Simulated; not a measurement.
Spin states of [HfCl3]+ ([Cl][Hf+]([Cl])[Cl]). Each multiplicity (1, 3) was relaxed separately from this start (or a copy with other small noise):

```xyz
4

Hf     0.1780     0.5932     0.3864
Cl     1.8763    -0.4736    -0.5772
Cl    -0.8121    -0.9761     1.5363
Cl    -1.2423     0.8565    -1.3455
```

Charge 1. Energies are electronic, without zero-point terms. Only these multiplicities were tried. The multiplicity alone is fixed; the spatial state is the one that the search reached.

Q: Which multiplicity is lowest with B3LYP (VWN5)/def2-TZVP with def2 ECPs (unrestricted), and by how much?

A: Singlet < triplet. The singlet lies lowest; the triplet follows 80.8 kcal/mol above it.

```
state    ΔE (kcal/mol)  <S²>  point group                                        bonding  Hessian
-------  -------------  ----  -----------  ---------------------------------------------  -------
singlet            0.0  0.00          C3v  same bonds, pyramidal, angles summing to 330°  minimum
triplet           80.8  2.01          D3h                    same bonds, trigonal planar  minimum
```

- singlet: distances Hf1–Cl2 2.274 Å, Hf1–Cl3 2.274 Å, Hf1–Cl4 2.274 Å; angles at Hf1 110, 110, 110°.
- triplet: distances Hf1–Cl2 2.370 Å, Hf1–Cl3 2.370 Å, Hf1–Cl4 2.370 Å; angles at Hf1 120, 120, 120°.

Spin–orbit coupling is left out, which matters for heavy atoms.
